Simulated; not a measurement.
Removal energies from the seaborgium ion Sg2+, [Rn] 5f14 6d3 7s1, by Delta-SCF beside the eigenvalue of the level emptied. Method: scalar-relativistic Kohn-Sham, PBEsol, spin-polarised, spherical densities, finite nucleus; Fermi nuclear charge, rms radius of each element as measured or else 0.836 A^(1/3) + 0.57 fm; computed with a radial shooting solver on a logarithmic mesh with Libxc functionals. Open shells are filled with parallel spins first.

removed from    final configuration  Delta-SCF (eV)  -eigenvalue (eV)
6d                [Rn] 5f14 6d2 7s1          26.270            21.208
7s                    [Rn] 5f14 6d3          26.693            22.796
5f                [Rn] 5f13 6d3 7s1          56.293            47.524
6p            [Hg] 5f14 6p5 6d3 7s1          63.748            57.382

Cost: 5 timed runs behind this took 0.47 to 0.5 s of wall time each (median 0.48 s), on one thread (processor not recorded).
